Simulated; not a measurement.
`[BH2][AlH][CH2][SiH3]` + `[AlH2][S][SiH3]` → `B[S][AlH2]` + `[SiH3][CH2][AlH][SiH3]`  (redistribution)

Gas-phase electronic energies from the program, PBE0-D4/def2-TZVP geometries. CCSD(T)/CBS adds triple-zeta CCSD(T) − MP2 to the extrapolated MP2 energy (def2 sets, frozen cores). Functionals use def2-TZVPP. B3LYP here is the variant with VWN-RPA as its local correlation; programs differ in this. One conformer a species, not always the lowest.

(1) Is it downhill or uphill in electronic energy at CCSD(T)/CBS, and by how much? (Best estimate.)

(2) What do these levels give: PBE-D4, B3LYP-D4, ωB97X-V, ωB97M-V, PBE0, HF/def2-TZVPP, MP2/def2-TZVPP, SCS-MP2/def2-TZVPP, HF/def2-QZVPP, MP2/def2-QZVPP, SCS-MP2/def2-QZVPP, MP2/CBS(def2)? (Best estimate.)

Largest T1 diagnostic among the species: 0.014.

Results:

(1) The program gave: Downhill: ΔE = -55.0 kJ/mol.

(2) Computed: PBE-D4 -66.6, B3LYP-D4 -57.6, ωB97X-V -54.4, ωB97M-V -53.1, PBE0 -62.7, HF/def2-TZVPP -43.3, MP2/def2-TZVPP -56.5, SCS-MP2/def2-TZVPP -53.1, HF/def2-QZVPP -42.6, MP2/def2-QZVPP -54.4, SCS-MP2/def2-QZVPP -51.1, MP2/CBS(def2) -53.3 kJ/mol.

From PBE to PBE0 (25 % exact exchange), in def2-TZVPP and without D4, ΔE moves by +4.8 kJ/mol. In def2-TZVPP, CCSD(T) changes the Hartree–Fock value by −14.9 kJ/mol (the triples alone add −3.1 kJ/mol) and MP2 changes it by −13.2 kJ/mol.

Wall-clock times of runs on species here (7 to 13 atoms): PBE-D4/def2-TZVPP single point (4 runs), 1.9 to 4.8 s each; CCSD(T)/def2-TZVPP single point (4 runs), 16 s to 9.5 min each. They ran on 2 to 4 threads of various Arm Neoverse and Intel Xeon processors. The hosts were shared, and the program was a development build.
